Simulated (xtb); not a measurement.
The aim was a calculation of BaF, charge +1, singlet, at a GFN2-xTB geometry (such geometries of metal compounds can be far from the true shape) with GFN2-xTB (xtb).

The xtb input:
```
$ xtb mol.xyz --gfn 2 --chrg 1 --uhf 0 --alpb dmo --json

# file mol.xyz
2

Ba    -0.00000000    -0.00000000    -0.32543584
F      0.00000000     0.00000000     2.02493413
```

What the program printed (banner, timings and long lists left out):

```
   ID    Z sym.   atoms
    1   56 Ba     1
    2    9 F      2

           -------------------------------------------------
          |                Calculation Setup                |
           -------------------------------------------------

########################################################################
[ERROR] Program stopped due to fatal error
-2- Could not setup defaults
-1- solv_model_loadInternalParam: solvent: 'dmo' is not parametrized
########################################################################
```

Problem. Diagnose this run.

Solution. The solvent name is misspelt. The program stops before any SCF cycle: `-1- solv_model_loadInternalParam: solvent: 'dmo' is not parametrized`. Mend: a solvent from the ALPB list, or none as in the mended run.
```diff
-$ xtb mol.xyz --gfn 2 --chrg 1 --uhf 0 --alpb dmo --json
+$ xtb mol.xyz --gfn 2 --chrg 1 --uhf 0 --json
```
The mended run converges to -4.74391 Eh.
